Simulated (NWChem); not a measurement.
```
           SMILES  formula       geometry optimised at
-  --------------  -------  --------------------------
A    [O]=[Zr]=[O]     ZrO2               PBE0/def2-SVP
B  [AlH]([F])[OH]   AlH2OF               PBE0/def2-SVP
C       O=S(=O)=O      SO3  B3LYP/6-31G* (spherical d)
D   [OH][AlH][Cl]  AlH2OCl               PBE0/def2-SVP
```

Question: Rank by lowest singlet excitation energy, lowest first, as NWChem gives it at B3LYP/def2-SVPD, TDA; def2 core potentials past Kr. Flexible species stand in one conformer each, which need not be the lowest.

Answer: A (2.30 eV), C (4.77 eV), D (6.71 eV), B (7.41 eV)
